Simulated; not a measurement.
Start from `FC1=N[SiH2]1` and change one atom or group to get `[SiH3]OC1=N[SiH2]1`.

PBE0-D4/def2-TZVP geometries, multiplicity 1.

```csv
property,`FC1=N[SiH2]1`
LUMO energy (B3LYP/def2-TZVPP) / eV,-1.35
HOMO–LUMO gap (PBE0/def2-TZVPP) / eV,6.44
HOMO energy (B3LYP/def2-TZVPP) / eV,-7.35
HOMO–LUMO gap (ωB97M-V/def2-TZVPP) / eV,10.48
HOMO energy (ωB97M-V/def2-TZVPP) / eV,-9.80
HOMO energy (PBE0/def2-TZVPP) / eV,-7.56
```

Problem. What does the change do to each property? (Estimate.)

Solution. Computed: 
| property | `[SiH3]OC1=N[SiH2]1` | shift |
| --- | --- | --- |
| LUMO energy (B3LYP/def2-TZVPP) / eV | -1.02 | 0.33 |
| HOMO–LUMO gap (PBE0/def2-TZVPP) / eV | 6.27 | -0.17 |
| HOMO energy (B3LYP/def2-TZVPP) / eV | -6.86 | 0.49 |
| HOMO–LUMO gap (ωB97M-V/def2-TZVPP) / eV | 10.24 | -0.24 |
| HOMO energy (ωB97M-V/def2-TZVPP) / eV | -9.30 | 0.50 |
| HOMO energy (PBE0/def2-TZVPP) / eV | -7.08 | 0.48 |

With PBE0 the HOMO rises by 0.48 eV and the LUMO rises by 0.31 eV, so the gap narrows by about 0.17 eV. PBE moves the HOMO by 0.41 eV and ωB97M-V by 0.50 eV.

B3LYP here is the variant with VWN-RPA as its local correlation; programs differ in this.

Positive LUMOs are unbound, so they and the gaps depend on the basis.

Wall times of runs on species here (6 to 10 atoms): PBE0-D4/def2-TZVPP single point (2 runs), 1.6 to 4.2 s each on 2 to 4 threads; PBE0-D4/def2-TZVP vibrational analysis, 50 s on 2 threads. They ran on AMD EPYC 7R32 or Arm Neoverse V1. The hosts were shared, so the times are rough. The program was a development build.
